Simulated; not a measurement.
Reactions of `C=C(N)NC`.

Isolated molecules relaxed with PBE0-D4/def2-TZVP; ΔE leaves out vibrations. CBS: MP2 limit from def2 TZ/QZ plus the TZ coupled-cluster correction, frozen cores. This one scheme is used for every species. DFT in def2-TZVPP. B3LYP here is the variant with VWN-RPA as its local correlation; programs differ in this. def2 core potentials past Kr. For I, Se outer-core shells are correlated without core-valence functions, which leaves a few kJ/mol of doubt a bond. Scalar relativity is left out up to krypton. One conformer a species, not always the lowest.

```
                                                            reaction  ωB97X-V (kJ/mol)  B3LYP-D4 (kJ/mol)  CCSD(T)/CBS(def2) (kJ/mol)
                                 `C=C(N)NC` + H–F → `C=C(F)NC` + NH₃                15                 17                          27
`C=C(N)NC` + `[NH2][Al]([F])[SH]` → `C[S][Al]([NH2])[F]` + `C=C(N)N`               -11                -12                         -13
              `C=C(N)NC` + `[AlH2][SeH]` → `C[Se][AlH2]` + `C=C(N)N`               -20                -22                         -23
                             `C=C(N)NC` + `BO` → `BOC(=C)N` + CH₃NH₂                38                 35                          39
                                `C=C(N)NC` + HI → `C=C(N)I` + CH₃NH₂                30                 25                          18
```

Largest T1 diagnostic: 0.014, for `BOC(=C)N`.

Wall-clock times of runs on species here (2 to 13 atoms): PBE0-D4/def2-TZVPP single point (14 runs), 0.15 to 2.9 s each; PBE0-D4/def2-TZVP vibrational analysis (11 runs), 1.2 s to 1.9 min each. They ran on 2 to 4 threads of various AMD EPYC, Arm Neoverse and Intel Xeon processors (where recorded). Some hosts were shared, so the times are rough. The program was a development build.
